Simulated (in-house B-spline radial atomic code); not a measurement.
**Ionising the astatine ion At⁷⁺ with different functionals**

Computed with an all-electron radial atomic-structure program (B-spline basis): four-component Dirac-Coulomb Hamiltonian, Fermi nucleus of rms radius 5.53912 fm, spin-restricted, spherical fractional occupations for the functionals. The ionisation energy is the difference of two self-consistent energies, [Xe] 4f14 5d10 → [Xe] 4f14 5d9, without Breit or QED terms; ε is the level of the shell that loses the electron (mean over j). The electron is taken from both j subshells in proportion to 2j + 1, so the result is a j average, not the step between ground levels.

Hybrids are left out here: with spherical fractional occupations of an open shell their exact exchange keeps a self-interaction that integer-occupation calculations don't have.

```json
{"method": "LDA VWN5", "rung": "LDA", "ΔSCF (eV)": "133.14", "-ε(5d) (eV)": "123.34"}
{"method": "relativistic LDA", "rung": "LDA", "ΔSCF (eV)": "133.12", "-ε(5d) (eV)": "123.33"}
{"method": "LDA PW92", "rung": "LDA", "ΔSCF (eV)": "133.13", "-ε(5d) (eV)": "123.33"}
{"method": "LDA exchange-only", "rung": "LDA", "ΔSCF (eV)": "131.16", "-ε(5d) (eV)": "121.38"}
{"method": "PBE", "rung": "GGA", "ΔSCF (eV)": "132.89", "-ε(5d) (eV)": "123.10"}
{"method": "PBEsol", "rung": "GGA", "ΔSCF (eV)": "?", "-ε(5d) (eV)": "?"}
{"method": "BLYP", "rung": "GGA", "ΔSCF (eV)": "132.63", "-ε(5d) (eV)": "122.84"}
{"method": "RPBE", "rung": "GGA", "ΔSCF (eV)": "132.84", "-ε(5d) (eV)": "123.05"}
{"method": "PW91", "rung": "GGA", "ΔSCF (eV)": "132.98", "-ε(5d) (eV)": "123.19"}
{"method": "BP86", "rung": "GGA", "ΔSCF (eV)": "132.97", "-ε(5d) (eV)": "123.17"}
{"method": "AM05", "rung": "GGA", "ΔSCF (eV)": "?", "-ε(5d) (eV)": "?"}
{"method": "OLYP", "rung": "GGA", "ΔSCF (eV)": "133.42", "-ε(5d) (eV)": "123.59"}
```

(1) What does PBEsol give?

(2) What does AM05 give?

(3) How do they compare with the NIST value?

Results:

(1) ΔSCF 132.90 eV, and -ε(5d) = 123.11 eV.

(2) ΔSCF 132.93 eV, and -ε(5d) = 123.13 eV.

(3) NIST lists 130 eV ± 2.1 (tabulated theory, ground level to ground level). Errors run from +1.06 to +3.32 eV; all lie within about twice that uncertainty, so the table can't rank the methods.

Timing: 12 timed runs behind this needed 3.1 to 3.8 s of wall time each (median 3.3 s), on one thread (processor not recorded).
